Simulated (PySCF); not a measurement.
**Radial density of At(3+) (astatine, charge +3)**

UHF, [Xe] 4f14 5d10 6s2 6p2, high-spin 3P determinant. Computed with PySCF 2.14 in def2-QZVPPD with the def2 core potential (60 electrons) (8s7p5d4f1g, 91 functions), with a scalar-relativistic core potential. This is the valence pseudo-density: the core potential removes the inner electrons and smooths the orbitals near the nucleus.

```json
{"r (bohr)": "0.00475", "4πr²ρ (e/bohr)": "1.192e-05", "4πr²(ρα − ρβ)": "0.0000"}
{"r (bohr)": "0.00799", "4πr²ρ (e/bohr)": "2.938e-05", "4πr²(ρα − ρβ)": "0.0000"}
{"r (bohr)": "0.0134", "4πr²ρ (e/bohr)": "6.330e-05", "4πr²(ρα − ρβ)": "0.0000"}
{"r (bohr)": "0.0226", "4πr²ρ (e/bohr)": "0.0001199", "4πr²(ρα − ρβ)": "0.0000"}
{"r (bohr)": "0.0380", "4πr²ρ (e/bohr)": "0.0001886", "4πr²(ρα − ρβ)": "0.0000"}
{"r (bohr)": "0.0640", "4πr²ρ (e/bohr)": "0.0003321", "4πr²(ρα − ρβ)": "0.0000"}
{"r (bohr)": "0.108", "4πr²ρ (e/bohr)": "0.001334", "4πr²(ρα − ρβ)": "0.0000"}
{"r (bohr)": "0.181", "4πr²ρ (e/bohr)": "0.01312", "4πr²(ρα − ρβ)": "0.0002"}
{"r (bohr)": "0.304", "4πr²ρ (e/bohr)": "0.2851", "4πr²(ρα − ρβ)": "0.0054"}
{"r (bohr)": "0.512", "4πr²ρ (e/bohr)": "7.109", "4πr²(ρα − ρβ)": "0.1303"}
{"r (bohr)": "0.861", "4πr²ρ (e/bohr)": "24.22", "4πr²(ρα − ρβ)": "0.0903"}
{"r (bohr)": "1.45", "4πr²ρ (e/bohr)": "8.707", "4πr²(ρα − ρβ)": "0.5480"}
{"r (bohr)": "2.44", "4πr²ρ (e/bohr)": "1.981", "4πr²(ρα − ρβ)": "1.0684"}
{"r (bohr)": "4.10", "4πr²ρ (e/bohr)": "0.09044", "4πr²(ρα − ρβ)": "0.0752"}
{"r (bohr)": "6.89", "4πr²ρ (e/bohr)": "8.992e-05", "4πr²(ρα − ρβ)": "0.0001"}
```

Energies and moments cover only the electrons outside the core potential. Spin-orbit coupling is strong in this species (close to jj coupling), so the high-spin LS determinant is a model state, not a physical level.
